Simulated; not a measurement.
Values are calculated unless marked as measured or tabulated.
Sg III, 104 electrons, occupied as [Rn] 5f14 6d3 7s1.

Level of theory: Dirac Kohn-Sham, PBEsol, spin-unpolarised, spherical densities, finite nucleus; open shells fill j = l - 1/2 first; Fermi nuclear charge, rms radius 5.97 fm (estimated from 0.836 A^(1/3) + 0.57 fm) (a radial shooting solver on a logarithmic mesh with Libxc functionals).

Energy parts (Ry):
| part | energy |
|---|---|
| total | -81470.9094 |
| kinetic | 109869.4777 |
| electron-nucleus | -219583.7059 |
| Hartree | 29481.2391 |
| exchange-correlation | -1237.9202 |

Orbitals (lengths in bohr, moments of r in powers of bohr; r(max) is where P^2 peaks; r(90%) holds 90 % of the orbital's charge):
| orbital | occ. | eigenvalue (Ry) | r(max) | <1/r> | r(90%) | small-component weight |
|---|---|---|---|---|---|---|
| 1s1/2 | 2 | -12133.39 | 0.006084 | 162.5 | 0.0205 | 1.79e-01 |
| 2s1/2 | 2 | -2401.878 | 0.03846 | 42.70 | 0.0718 | 4.35e-02 |
| 2p1/2 | 2 | -2333.677 | 0.02596 | 42.98 | 0.0611 | 4.40e-02 |
| 2p3/2 | 4 | -1748.145 | 0.03693 | 26.91 | 0.0775 | 3.45e-02 |
| 3s1/2 | 2 | -633.7700 | 0.1098 | 15.18 | 0.175 | 1.52e-02 |
| 3p1/2 | 2 | -601.1006 | 0.1004 | 15.16 | 0.167 | 1.53e-02 |
| 3p3/2 | 4 | -461.3378 | 0.1218 | 10.88 | 0.197 | 1.25e-02 |
| 3d3/2 | 4 | -410.0419 | 0.09254 | 10.78 | 0.175 | 1.24e-02 |
| 3d5/2 | 6 | -384.5537 | 0.09793 | 10.07 | 0.183 | 1.17e-02 |
| 4s1/2 | 2 | -175.6478 | 0.2432 | 6.494 | 0.363 | 5.83e-03 |
| 4p1/2 | 2 | -160.0140 | 0.2377 | 6.403 | 0.361 | 5.74e-03 |
| 4p3/2 | 4 | -121.0924 | 0.2775 | 4.942 | 0.418 | 4.66e-03 |
| 4d3/2 | 4 | -96.58485 | 0.2636 | 4.773 | 0.417 | 4.44e-03 |
| 4d5/2 | 6 | -89.94955 | 0.2742 | 4.521 | 0.432 | 4.20e-03 |
| 4f5/2 | 6 | -57.67334 | 0.2262 | 4.297 | 0.418 | 3.85e-03 |
| 4f7/2 | 8 | -55.76912 | 0.2307 | 4.203 | 0.426 | 3.76e-03 |
| 5s1/2 | 2 | -43.52201 | 0.4888 | 2.980 | 0.714 | 2.12e-03 |
| 5p1/2 | 2 | -36.78192 | 0.4956 | 2.873 | 0.735 | 2.01e-03 |
| 5p3/2 | 4 | -26.14912 | 0.5726 | 2.305 | 0.854 | 1.58e-03 |
| 5d3/2 | 4 | -16.30882 | 0.5984 | 2.092 | 0.936 | 1.35e-03 |
| 5d5/2 | 6 | -14.76414 | 0.6215 | 1.987 | 0.976 | 1.26e-03 |
| 5f5/2 | 6 | -3.57405 | 0.6979 | 1.541 | 1.32 | 8.01e-04 |
| 5f7/2 | 8 | -3.30182 | 0.7125 | 1.498 | 1.36 | 7.64e-04 |
| 6s1/2 | 2 | -7.88319 | 1.001 | 1.267 | 1.53 | 5.54e-04 |
| 6p1/2 | 2 | -5.69763 | 1.067 | 1.148 | 1.69 | 4.64e-04 |
| 6p3/2 | 4 | -3.84534 | 1.276 | 0.9039 | 2.07 | 3.13e-04 |
| 6d3/2 | 3 | -1.53077 | 1.637 | 0.6366 | 3.02 | 1.53e-04 |
| 6d5/2 | 0 | -1.40481 | 1.737 | 0.5958 | 3.21 | 1.34e-04 |
| 7s1/2 | 1 | -1.58087 | 2.396 | 0.4750 | 3.82 | 9.03e-05 |

The highest occupied level is 6d3/2 at -20.827 eV. Summed over all electrons, <r^2> = 60.32 bohr^2, which gives a Langevin (diamagnetic) susceptibility term of -47.8 x 10^-6 cm^3/mol. The density falls to 0.001 e/bohr^3 at r = 4.05 bohr. The electron density at the nucleus is 2.049e+07 e/bohr^3.

Cost: the calculation behind this took 0.28 s (wall time) on one thread (processor not recorded).
